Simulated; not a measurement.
Exchange energies: the exact (Fock) value of the Kohn-Sham orbitals and density-functional approximations, as 100 (|E| - |E exact|)/|E exact|, negative where the magnitude is too small. Species: K4+ [Ne] 3s2 3p3; Cm55+ [Kr] 4d5; Xe3+ [Kr] 4d10 5s2 5p3. Calculated with a radial shooting solver on a logarithmic mesh with Libxc functionals: non-relativistic Kohn-Sham, exchange-only PBE, spin-polarised, spherical densities, point nucleus. Every spin shell is full or empty, so the densities are truly spherical. Functionals are evaluated on that one density, not self-consistently.

functional,K4+,Cm55+,Xe3+
exact (hartree),-31.1274,-344.175,-178.117
LDA,-7.72,-4.48,-4.73
PBEsol,-3.41,-2.07,-2.22
revPBE,-0.16,-0.24,-0.30
PW91,-0.14,+0.01,-0.02
B86b,+0.06,0.00,-0.02
APBE,+0.55,+0.28,+0.28
revTPSS,-0.53,-0.93,-0.94
MS2,+0.04,-0.64,-0.61
TASK,-2.97,-1.98,-2.20

Timing: 3 timed runs behind this took 0.14 to 0.26 s of wall time each, on one thread (processor not recorded).
